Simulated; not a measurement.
Cf LIII, configuration [Kr] 4d10.

All-electron calculation, non-relativistic Kohn-Sham, LB94 model potential, spin-polarised, spherical densities, point nucleus; relativity is left out, which matters for an element this heavy. Program: a radial shooting solver on a logarithmic mesh with Libxc functionals.

Energy parts (eV):
| part | energy |
|---|---|
| kinetic | 760777.62 |
| electron-nucleus | -1674820.90 |
| Hartree | 163989.55 |
(The LB94 potential has no energy functional, so no total or exchange-correlation energy is given.)

Orbitals (lengths in bohr, moments of r in powers of bohr; r(max) is where P^2 peaks):
| orbital | occ. | eigenvalue (eV) | <r^2> | <r> | r(max) | <r^4> |
|---|---|---|---|---|---|---|
| 1s | 2 | -117377.8 | 0.0003173 | 0.01541 | 0.01024 | 2.532e-07 |
| 2s | 2 | -22772.51 | 0.004846 | 0.06434 | 0.05530 | 0.00003915 |
| 2p | 6 | -22166.83 | 0.003550 | 0.05420 | 0.04275 | 0.00002415 |
| 3s | 2 | -7732.115 | 0.02821 | 0.1575 | 0.1481 | 0.001165 |
| 3p | 6 | -7439.185 | 0.02561 | 0.1491 | 0.1386 | 0.0009992 |
| 3d | 10 | -6893.311 | 0.01924 | 0.1289 | 0.1077 | 0.0006243 |
| 4s | 2 | -3578.311 | 0.1095 | 0.3125 | 0.3076 | 0.01651 |
| 4p | 6 | -3440.711 | 0.1070 | 0.3079 | 0.3022 | 0.01605 |
| 4d | 10 | -3191.797 | 0.09944 | 0.2951 | 0.2852 | 0.01441 |

The highest occupied level is 4d at -3191.8 eV. The electron density at the nucleus is 6.809e+05 e/bohr^3. The density falls to 0.001 e/bohr^3 at r = 0.85 bohr.

Cost: the calculation behind this took 0.19 s (wall time) on one thread (processor not recorded).
